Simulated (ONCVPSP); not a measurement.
# Logarithmic derivatives: neodymium (Nd), ONCV

Nd, optimised norm-conserving Vanderbilt (ONCV), made with ONCVPSP 4.0.1 (LDA (Perdew-Wang 92), scalar-relativistic). Core [Kr] 4d10, reference 4f4 5s2 5p6 6s2. Waves: 5s+6s: rc 2.35 bohr, ncon 4, nbas 8, qcut 5.8 1/bohr, 2 projectors; 5p: rc 1.85 bohr, ncon 4, nbas 9, qcut 4.7 1/bohr, 3 projectors, debl 4 Ha; d scattering state at 0.22 Ha: rc 1.90 bohr, ncon 5, nbas 9, qcut 5.8 1/bohr, 1 projector; 4f: rc 1.45 bohr, ncon 3, nbas 8, qcut 11.9 1/bohr, 2 projectors, debl 1.9 Ha. Local part: polynomial inside 1.45 bohr (lpopt 3, dvloc0 4 Ha). Core correction: Teter function, fcfact 4.25, rcfact 1.35.

In the d channel the program set the typed energies aside and used 0.050 Ha.

The phase is arctan(r·R′/R) of the radial function R(r), unwrapped; energies in Ha, scanned from -3 to 5 Ha. A pole is an energy at which the radial function vanishes at the test radius. The pseudo phase is shifted by a multiple of π to meet the all-electron one at the reference energy, and phase errors are pseudo minus all-electron; the curves can meet again beyond the range given. Levels narrower than the energy grid can be missing from the lists of poles.

| channel | radius (bohr) | reference energy (Ha) | poles, all-electron | poles, pseudo | unbroken range about the reference energy with phases within 0.05 rad | phase error 1 Ha above the reference energy (rad) |
| --- | --- | --- | --- | --- | --- | --- |
| s | 2.38 | -0.13 | -1.27, 3.37 | -1.27, 3.29 | below 4.5 | -0.002 |
| p | 1.87 | -0.81 | 0.67 | 0.67 | the whole range | -0.000 |
| d | 1.93 | 0.05 | 2.26 | 2.04 | below 2.7 | -0.009 |
| f | 1.47 | -0.07 | 0.55 | 0.55 | the whole range | +0.000 |

Phases in the p channel:

```
E (Ha)  all-electron  pseudo
 -2.98         1.144   1.144
 -2.54         1.030   1.030
 -2.10         0.805   0.804
 -1.66         0.260   0.260
 -1.22        -0.642  -0.642
 -0.78        -1.147  -1.147
 -0.34        -1.361  -1.361
  0.10        -1.477  -1.477
  0.54        -1.552  -1.553
  0.98        -1.612  -1.612
  1.42        -1.665  -1.665
  1.86        -1.721  -1.721
  2.30        -1.789  -1.789
  2.74        -1.885  -1.885
  3.18        -2.051  -2.051
  3.62        -2.414  -2.413
  4.06        -3.239  -3.239
  4.50        -3.976  -3.976
  4.94        -4.281  -4.281
```

Cost: the ONCVPSP run behind this took 5 s (wall time) on one thread (processor not recorded).
